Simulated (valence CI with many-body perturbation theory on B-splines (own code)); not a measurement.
## Bh XLII: fill in the table

Level of theory: valence CI with perturbative core correlation (CI+MBPT): six valence electrons over a frozen Dirac-Fock core [Kr] 4d10 4f14, a basis of 9 s, 9 p, 8 d, 6 f, 3 g, 1 h functions for each j, with the one-electron correlation potential Σ1, the two-electron term Σ2, the three-electron term Σ3, Breit, model QED; selected CI, second order for the rest, scaled by the run's own slope (own B-spline code, finite nucleus).

No measured spectrum was set against this ion. As an estimate, large intervals hold to a few tenths of a per cent, small ones and those within an open d or f shell to about a per cent. The list stops below the first excitations out of the core. The start configuration was taken from a lighter ion of the sequence.

```csv
Level,E (eV)
(5s^2 5p1/2^2 5p3/2^2) J=2,0.00
(5s^2 5p1/2^2 5p3/2^2) J=0,7.22
(5s^2 5p1/2^2 5p3/2 5d3/2) J=2,?
(5s^2 5p1/2^2 5p3/2 5d3/2) J=0,?
(5s^2 5p1/2^2 5p3/2 5d3/2) J=1,154.30
(5s^2 5p1/2^2 5p3/2 5d3/2) J=3,154.58
(5s^2 5p1/2^2 5p3/2 5d5/2) J=4,185.49
(5s^2 5p1/2^2 5p3/2 5d5/2) J=2,?
(5s^2 5p1/2 5p3/2^3) J=1,191.48
(5s^2 5p1/2 5p3/2^3) J=2,194.81
(5s^2 5p1/2^2 5p3/2 5d5/2) J=3,197.15
(5s^2 5p1/2^2 5p3/2 5d5/2) J=1,?
(5s 5p1/2^2 5p3/2^3) J=2,?
(5s 5p1/2^2 5p3/2^3) J=1,304.88
(5s^2 5p1/2^2 5d3/2^2) J=2,305.14
(5s^2 5p1/2^2 5d3/2^2) J=0,312.20
```

Levels are named by their leading jj configuration (3d3/2^4 stands for four electrons in 3d with j = 3/2), which in mixed levels can hold well under half, so a name can repeat and another be missing.

Problem. The levels stand in rising order. What does the calculation give for the missing energies?

Solution. (5s^2 5p1/2^2 5p3/2 5d3/2) J=2 151.31; (5s^2 5p1/2^2 5p3/2 5d3/2) J=0 153.45; (5s^2 5p1/2^2 5p3/2 5d5/2) J=2 189.03; (5s^2 5p1/2^2 5p3/2 5d5/2) J=1 200.13; (5s 5p1/2^2 5p3/2^3) J=2 294.93.

The run behind this took 7.9 min of wall time on one thread of Intel Xeon at 2.3 GHz. The host was shared with other jobs.
